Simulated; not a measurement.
Results of a calculation; reference values are marked as such.
Kinetic energies: the exact non-interacting value of the Kohn-Sham orbitals and orbital-free approximations, as 100 (|E| - |E exact|)/|E exact|, negative where the magnitude is too small. Species: Cd [Kr] 4d10 5s2; Re [Xe] 4f14 5d5 6s2; Ra20+ [Xe] 4f14; Po4+ [Hg]. Code: a radial shooting solver on a logarithmic mesh with Libxc functionals. Model: non-relativistic Kohn-Sham, PBE, spin-polarised, spherical densities, point nucleus. Every spin shell is full or empty, so the densities are truly spherical. Functionals are evaluated on that one density, not self-consistently.

functional            Cd       Re    Ra20+     Po4+
exact (hartree)  5464.79  15784.2  22953.6  20672.5
Thomas-Fermi       -5.35    -4.75    -4.50    -4.53
von Weizsacker    -57.89   -63.79   -65.44   -65.17
TF + vW           +36.76   +31.46   +30.06   +30.30
TF + vW/9          -0.67    -0.72    -0.66    -0.66
revAPBEK           +0.32    +0.16    +0.19    +0.19
Perdew 92          -0.66    -0.72    -0.65    -0.66
Thakkar            -0.55    -0.79    -0.79    -0.78
Pearson            -0.92    -0.89    -0.81    -0.81
LKT               +19.49   +16.29   +15.51   +15.64
PG1               +15.33   +12.70   +12.09   +12.19
DePristo-Kress     -0.08    -0.23    -0.19    -0.19
Ernzerhof          -0.39    -0.51    -0.45    -0.46

Cost: 4 timed runs behind this needed 0.49 to 0.67 s of wall time each, on one thread (processor not recorded).
